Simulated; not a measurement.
**Redistribution: CHBr2Cl + CBr2ClF → CHBrCl2 + CBr3F**

Species: CHBr2Cl (chlorodibromomethane) `ClC(Br)Br`, singlet; CBr2ClF (dibromochlorofluoromethane) `FC(Cl)(Br)Br`, singlet; CHBrCl2 (bromodichloromethane) `ClC(Cl)Br`, singlet; CBr3F `FC(Br)(Br)Br`, singlet. The partners trade Br for Cl; both sit on C, so the bond types are kept.

Shapes, held fixed at every level: PBE0-D4/def2-TZVP. Programs: an electronic-structure code. The zero-point and thermal change to 298 K, harmonic and unscaled (PBE0-D4/def2-TZVP), is +0.1 kJ/mol.

**What was measured.** Tabulated heats of formation (Active Thermochemical Tables): CHBr2Cl -3.0; CBr2ClF -187.4; CHBrCl2 -51.5; CBr3F -132.3 kJ/mol, which give ΔH(298 K) = +6.6 kJ/mol.

| level | kind | ΔH (kJ/mol) | computed − measured |
| --- | --- | --- | --- |
| HF/def2-TZVPP | Hartree–Fock | +4.8 | -1.8 |
| SPW92/def2-TZVPP | LDA | +3.3 | -3.3 |
| PBE-D4/def2-TZVPP | GGA | +2.8 | -3.8 |
| r2SCAN-D4/def2-TZVPP | meta-GGA | +3.3 | -3.3 |
| BHLYP-D4/def2-TZVPP | global hybrid | +3.6 | -3.0 |
| wB97M-V/def2-TZVPP | range-separated hybrid | +3.7 | -2.9 |
| CCSD(T)/def2-SVP | coupled cluster or CI | +6.1 | -0.5 |
| CCSD(T)/def2-TZVPP | coupled cluster or CI | +3.8 | -2.8 |

All levels lie within 4 kJ/mol, near the uncertainty of the heats themselves, so they can't be ranked here. Relativity is left out for Br. Outer-core shells of Br are correlated in most correlated rows, in sets that cover them unevenly.

Run times: 32 timed runs behind this (inputs of 5 atoms) took 0.85 s to 3.2 min of wall time each (median 4 s), on 4 threads of Arm Neoverse V1 or Arm Neoverse V2 (where recorded). Of these: PBE-D4/def2-TZVPP single point (4 runs), 1.6 to 1.9 s each; CCSD(T)/def2-TZVPP single point (4 runs), 15 s to 3.2 min each. This isn't a like-for-like benchmark. Some hosts were shared, so the times are rough. The program was a development build.
